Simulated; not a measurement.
`BC1=C(C)S1` + H₂ → `CC1=CS1` + BH₃  (hydrogenolysis of a C–B bond)

Calculated with an electronic-structure code (gas phase, PBE0-D4/def2-TZVP geometries, no zero-point term in ΔE). CCSD(T)/CBS is the MP2 limit (def2-TZVPP, def2-QZVPP) plus CCSD(T) − MP2 in def2-TZVPP, frozen cores. This one scheme is used for every species. Functionals use def2-TZVPP. B3LYP here is the variant with VWN-RPA as its local correlation; programs differ in this.

```csv
level,ΔE (kJ/mol),difference from CCSD(T)/CBS
PBE-D4,95.2,36.5
revPBE-D4,96.2,37.5
BLYP-D4,92.3,33.6
B97M-V,86.5,27.8
PBE0-D4,75.0,16.3
B3LYP-D4,76.3,17.6
r2SCAN0-D4,73.9,15.2
ωB97M-V,58.9,0.2
PBE-QIDH,62.5,3.8
revPBE,85.8,27.1
r2SCANh,82.2,23.5
MP2/def2-TZVPP,63.4,4.7
CCSD/def2-TZVPP,47.1,-11.6
HF/def2-QZVPP,23.2,-35.5
SCS-MP2/def2-QZVPP,51.6,-7.1
MP2/CBS(def2),63.5,4.8
CCSD(T)/CBS,58.7,0
```

Largest T1 diagnostic among the species: 0.018.

Leaving LDA and LC-ωPBE aside and taking each functional with its dispersion term where it has one, the values, not all of them listed here, spread over 43.8 kJ/mol, from ωB97X-V to revPBE-D4. LDA lies +11.9 kJ/mol from PBE without D4. In def2-TZVPP, CCSD(T) changes the Hartree–Fock value by +34.9 kJ/mol (the triples alone add +11.5 kJ/mol) and MP2 changes it by +39.7 kJ/mol.

CCSD(T)/CBS has its own doubt, a few kJ/mol and more with outer-core shells, so smaller differences from it don't rank the levels.

Wall-clock times of runs on species here (2 to 10 atoms): revPBE-D4/def2-TZVPP single point (4 runs), 0.1 to 3.8 s each; PBE0-D4/def2-TZVP vibrational analysis (4 runs), 0.15 s to 3.8 min each. They ran on 2 threads of Arm Neoverse V1 or Arm Neoverse V2 (where recorded). Some hosts were shared, so the times are rough. The program was a development build.
